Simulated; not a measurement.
All-electron atom: Au49+ in [Ne] 3s2 3p5.5 3d10 4s2 4d0.5 (fractional occupations, a model configuration). Calculated with a radial shooting solver on a logarithmic mesh with Libxc functionals: Dirac Kohn-Sham, BLYP, spin-unpolarised, spherical densities, finite nucleus; open shells are shared between the two j in proportion to 2j + 1; Fermi nuclear charge, rms radius 5.4371 fm.

Normalised radial functions P(r) = r R(r) (large component), r in bohr:

r	3p1/2	4s1/2
0.002365	0.1165	0.3885
0.002666	0.1337	0.4160
0.003006	0.1537	0.4437
0.003362	0.1753	0.4691
0.003791	0.2022	0.4952
0.004274	0.2335	0.5194
0.004819	0.2699	0.5407
0.005434	0.3120	0.5578
0.006127	0.3607	0.5692
0.006908	0.4167	0.5734
0.007788	0.4808	0.5683
0.008781	0.5537	0.5520
0.009822	0.6300	0.5247
0.01107	0.7208	0.4806
0.01249	0.8208	0.4190
0.01408	0.9289	0.3384
0.01587	1.0433	0.2378
0.0179	1.1611	0.1173
0.02018	1.2778	-0.0215
0.02275	1.3871	-0.1752
0.02565	1.4808	-0.3379
0.02869	1.5452	-0.4903
0.03235	1.5781	-0.6432
0.03648	1.5604	-0.7715
0.04113	1.4783	-0.8588
0.04637	1.3186	-0.8877
0.05228	1.0715	-0.8424
0.05895	0.7324	-0.7111
0.06646	0.3051	-0.4899
0.07494	-0.1959	-0.1863
0.08382	-0.7066	0.1517
0.0945	-1.2639	0.5366
0.1066	-1.7853	0.8938
0.1201	-2.2198	1.1613
0.1355	-2.5196	1.2774
0.1527	-2.6505	1.1940
0.1722	-2.5994	0.8906
0.1942	-2.3797	0.3871
0.2189	-2.0302	-0.2519
0.2448	-1.6371	-0.8808
0.2761	-1.2035	-1.4762
0.3113	-0.8112	-1.8836
0.3509	-0.4970	-2.0345
0.3957	-0.2738	-1.9231
0.4461	-0.1340	-1.6081
0.503	-0.0574	-1.1907
0.5672	-0.0212	-0.7772
0.6395	-0.0066	-0.4438
0.7153	-0.0019	-0.2311
0.8064	-0.0004	-0.0990
0.9093	-0.0001	-0.0357
1.025	0.0000	-0.0105
1.156	0.0000	-0.0025

3p1/2: eigenvalue -5592.1 eV, 1 radial node at r = 0.0716 bohr, <r> = 0.170 bohr, 90 % of the charge inside 0.255 bohr. 4s1/2: eigenvalue -2863.8 eV, 3 radial nodes at r = 0.0198, 0.0798, 0.209 bohr, <r> = 0.356 bohr, 90 % of the charge inside 0.503 bohr.

The calculation behind this took 0.08 s of wall time on one thread of Arm Neoverse V2. The host was shared with other jobs.
